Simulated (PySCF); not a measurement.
Gas-phase reaction: 2 C2HF3 + C3H4 (cyclic) = C2F6 + C5H6 (cyclopentadiene)

Method: PySCF energies plus ideal-gas RRHO corrections (1 bar). † marks an energy on the PBE0/def2-TZVP geometry and frequencies; other levels use their own. MP2 freezes the core. 6-31G* has spherical d functions here. All species are closed-shell singlets. B3LYP is the form with VWN-RPA correlation. MP2 isn't extrapolated to the basis-set limit.

```csv
level,"ΔH°(298 K), kJ"
B3LYP/def2-TZVP†,___
BLYP/def2-TZVP†,-406
HF/6-31G*,-537
HF/def2-TZVP†,-490
MP2/def2-SVP†,___
PBE/def2-SVP,-482
PBE0/def2-TZVP,-486
LDA/def2-TZVP†,___
ωB97X-V/def2-TZVP†,___
```

Problem. Some entries are withheld; supply them.

Solution. 
- B3LYP/def2-TZVP†, ΔH°(298 K), kJ: -444
- MP2/def2-SVP†, ΔH°(298 K), kJ: -542
- LDA/def2-TZVP†, ΔH°(298 K), kJ: -523
- ωB97X-V/def2-TZVP†, ΔH°(298 K), kJ: -498
